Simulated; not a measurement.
`[SiH3][O][ZnH]` + `CCC(C)F` → `F[SiH2][O][ZnH]` + `CCCC` at 700 K and 1 bar (formal exchange of groups at the Si–H bond).

Computed with an electronic-structure code on PBE0-D4/def2-TZVP structures; ΔE is electronic, products minus reactants. CCSD(T)/CBS is the MP2 limit (def2-TZVPP, def2-QZVPP) plus CCSD(T) − MP2 in def2-TZVPP, frozen cores. Scalar relativity is left out up to krypton. One conformer a species, not always the lowest.

| species | CCSD(T)/CBS energy (Eh) | H − E (kJ/mol) | S (J/(mol·K)) |
| --- | --- | --- | --- |
| `[SiH3][O][ZnH]` | -2145.08513 | 151.0 | 416.1 |
| `CCC(C)F` | -257.43047 | 406.9 | 447.0 |
| `F[SiH2][O][ZnH]` | -2244.35972 | 143.7 | 432.4 |
| `CCCC` | -158.24160 | 420.8 | 414.7 |

H − E and S are ideal-gas, rigid-rotor, harmonic terms from PBE0-D4/def2-TZVP, for one conformer and one mirror image of each species. 1 Eh = 2625.50 kJ/mol, R = 8.31446 J/(mol·K).

Problem. By hand: ΔE, ΔH, ΔS and ΔG.

Solution. ΔE = (-2244.35972) + (-158.24160) − (-2145.08513) − (-257.43047) = -0.08572 Eh = -225.1 kJ/mol. Δ(H − E) = 143.7 + 420.8 − 151.0 − 406.9 = 6.6, so ΔH = -218.5 kJ/mol. ΔS = 432.4 + 414.7 − 416.1 − 447.0 = -16.0 J/(mol·K). ΔG = -218.5 − 700 × (-16.0)/1000 = -207.3 kJ/mol.

Problem. By hand: the equilibrium constant, and the temperature at which ΔG would vanish if ΔH and ΔS stayed fixed.

Solution. log₁₀ K = −ΔG/(RT ln 10) = 15.5. ΔG = 0 at ΔH/ΔS = 13656 K, far beyond where these terms or the molecules hold.

ΔH outweighs TΔS. A doubt of 5 kJ/mol in ΔE shifts log₁₀ K by 0.4 here. Other conformers and mirror images would add mixing entropy, several J/(mol·K) or more a flexible species. Modes under 60 cm⁻¹, often nearly free rotors, make the harmonic entropy too high. These are equilibria of isolated gas molecules and say nothing of rates. Largest T1 diagnostic: 0.016 (customary marks: 0.02 for closed shells, 0.045 for open ones).

Wall times of runs on species here (7 to 14 atoms): PBE0-D4/def2-TZVPP single point (4 runs), 1.2 to 3.3 s each on 2 to 4 threads; MP2/def2-QZVPP single point (2 runs), 3.5 to 34 s each on 2 to 4 threads, plus one NVIDIA H100 GPU for one of the runs; PBE0-D4/def2-TZVP vibrational analysis (4 runs), 38 s to 3.2 min each on 2 to 4 threads; CCSD(T)/def2-TZVPP single point (2 runs), 4.7 s to 5.3 min each on 2 to 4 threads, plus one NVIDIA H100 GPU for one of the runs. The processor was AMD EPYC 9B14 (where recorded). Some hosts and some GPUs were shared with other jobs. The program was a development build.
